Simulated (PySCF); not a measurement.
Choosing a molecule for a target property.

Each SMILES stands for a single optimised conformer of the isolated species, non-relativistic unless stated; the electronic structure was computed with PySCF and density fitting.

Dipoles, sizes and rotational constants follow the conformer. The torsions of the flexible species, by atom-mapped SMILES:
- `[OH:1][SiH2:2][SiH3:3]`: H–O1–Si2–Si3 -58°
- `[CH3:1][CH2:2][c:3]1[cH:4][cH+:5]1`: C1–C2–C3–C4 0°
- `[CH3:1][CH2:2][P@H:3](=[O:4])[CH2:5][OH:6]`: C1–C2–P3–O4 -168°, C2–P3–C5–O6 72°, H–O6–C5–P3 49°

(1) Wanted: HOMO–LUMO gap between 10.2 eV and 10.5 eV (CAM-B3LYP/def2-SVPD) and lowest singlet excitation above 6.4 eV (TDDFT CAM-B3LYP/def2-SVPD), at GFN2-xTB geometries. Which candidate meets both?
A. `C1=CCC[CH+]1`
B. `N#CC1=C(Cl)CC1`
C. `[cH+]1c(c1)CC`
D. `CC[P@H](=O)CO`
E. `O[SiH2][SiH3]`
F. `O([SiH3])[SiH3]`

(2) Wanted: electronic spatial extent ⟨r²⟩ about the centre of nuclear charge between 400 bohr² and 460 bohr² (CAM-B3LYP/def2-SVPD) and lowest triplet excitation (Tamm–Dancoff) below 6.7 eV (TDA CAM-B3LYP/def2-SVPD), at GFN2-xTB geometries. Which candidate meets both?
A. `C1=CCC[CH+]1`
B. `[SiH3][SiH2]O`
C. `CC[P@H](=O)CO`
D. `C1CC(=C1Cl)C#N`
E. `[SiH3]O[SiH3]`

(3) Wanted: HOMO energy between -13 eV and -9.7 eV (CAM-B3LYP/def2-SVPD) and static isotropic polarisability below 70 au (CAM-B3LYP/def2-SVPD), at GFN2-xTB geometries. Which candidate meets both?
A. `[cH+]1c(c1)CC`
B. `N#CC1=C(Cl)CC1`
C. `O([SiH3])[SiH3]`
D. `O[SiH2][SiH3]`
E. `CC[P@H](=O)CO`
F. `C1=CCC[CH+]1`

Answers

(1) C. Computed values:
```csv
species,HOMO–LUMO gap,lowest singlet excitation
C1=CCC[CH+]1,8.16 eV,5.29 eV
N#CC1=C(Cl)CC1,8.36 eV,5.67 eV
O[SiH2][SiH3],9.78 eV,6.29 eV
CC[P@H](=O)CO,10.14 eV,6.82 eV
[cH+]1c(c1)CC,10.28 eV,6.49 eV
O([SiH3])[SiH3],10.64 eV,7.20 eV
```

(2) B. Computed values:
```csv
species,electronic spatial extent ⟨r²⟩ about the centre of nuclear charge,lowest triplet excitation (Tamm–Dancoff)
C1=CCC[CH+]1,329 bohr²,3.07 eV
[SiH3][SiH2]O,450 bohr²,5.67 eV
[SiH3]O[SiH3],469 bohr²,6.86 eV
CC[P@H](=O)CO,801 bohr²,6.50 eV
C1CC(=C1Cl)C#N,942 bohr²,3.39 eV
```

(3) C. Computed values:
```csv
species,HOMO energy,static isotropic polarisability
[cH+]1c(c1)CC,-16.14 eV,48.1 au
C1=CCC[CH+]1,-15.85 eV,50.2 au
O([SiH3])[SiH3],-9.93 eV,55.6 au
O[SiH2][SiH3],-9.42 eV,61.2 au
CC[P@H](=O)CO,-9.06 eV,67.9 au
N#CC1=C(Cl)CC1,-8.95 eV,76.5 au
```

Time and hardware: 6 timed runs behind this (TDDFT CAM-B3LYP/def2-SVPD; inputs of 9 to 15 atoms) took 7.6 s to 1.7 min of wall time each (median 19 s), on one thread of AMD EPYC or Arm Neoverse N1 (where recorded). Some hosts were shared, so the times are rough.
